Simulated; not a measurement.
The numbers below are computed, except where a source is named.
Coulomb parameter of the 6d shell of the bohrium ion Bh2+ in the model configuration [Rn] 5f14 6d3.5 7s1.5, as a second difference U = [E(n + 0.5) + E(n - 0.5) - 2 E(n)] / (0.5)^2 with all orbitals relaxed. "Bare": the charge of the atom changes with n. "Screened": the 7s shell takes up the change at fixed total charge, which measures U(6d,6d) + U(7s,7s) - 2 U(6d,7s). Level of theory: scalar-relativistic Kohn-Sham, r2SCAN, spin-unpolarised, spherical densities, finite nucleus; meta-GGA in the generalised Kohn-Sham scheme; Fermi nuclear charge, rms radius 5.97 fm (estimated from 0.836 A^(1/3) + 0.57 fm) (a radial shooting solver on a logarithmic mesh with Libxc functionals).

| case | configuration | E - E(n) (eV) |
|---|---|---|
| start | [Rn] 5f14 6d3.5 7s1.5 | 0.000 |
| bare +0.5 | [Rn] 5f14 6d4 7s1.5 | -9.883 |
| bare -0.5 | [Rn] 5f14 6d3 7s1.5 | 12.453 |
| screened +0.5 | [Rn] 5f14 6d4 7s1 | 0.502 |
| screened -0.5 | [Rn] 5f14 6d3 7s2 | -0.451 |

U(bare) = 10.279 eV, U(screened by 7s) = 0.204 eV, against the Slater integral F0(6d,6d) = 12.650 eV with frozen orbitals.

Time and hardware: 5 timed runs behind this took 0.17 to 0.18 s of wall time each (median 0.17 s), on one thread (processor not recorded).
